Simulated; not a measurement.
Rb+, configuration [Ar] 3d10 4p6 5s2 (not the ground configuration). All-electron calculation, scalar-relativistic Kohn-Sham, PBE, spin-polarised, spherical densities, finite nucleus; Fermi nuclear charge, rms radius 4.2036 fm. Program: a radial shooting solver on a logarithmic mesh with Libxc functionals.

Normalised radial functions P(r) = r R(r), r in bohr:

r              4p       5s
0.001359   0.0005   0.0121
0.002093   0.0011   0.0178
0.003224   0.0024   0.0258
0.004966   0.0052   0.0365
0.007649   0.0113   0.0496
0.01178    0.0241   0.0631
0.01815    0.0496   0.0714
0.02795    0.0961   0.0636
0.04306    0.1685   0.0259
0.06632    0.2499  -0.0451
0.1022     0.2723  -0.1131
0.1561     0.1266  -0.0926
0.2405    -0.2104   0.0616
0.3704    -0.4457   0.1882
0.5705    -0.1596   0.0338
0.8788     0.5232  -0.2675
1.354      0.8968  -0.2122
2.085      0.6064   0.2866
3.212      0.1791   0.6065
4.947      0.0189   0.3916
7.62       0.0004   0.0879
11.74      0.0000   0.0049

4p: eigenvalue -32.394 eV, 2 radial nodes at r = 0.187, 0.637 bohr, <r> = 1.58 bohr, 90 % of the charge inside 2.35 bohr. 5s: eigenvalue -9.793 eV, 4 radial nodes at r = 0.0514, 0.208, 0.598, 1.66 bohr, <r> = 3.68 bohr, 90 % of the charge inside 5.31 bohr.

Timing: the run behind this needed 0.17 s of wall time on one thread (processor not recorded).
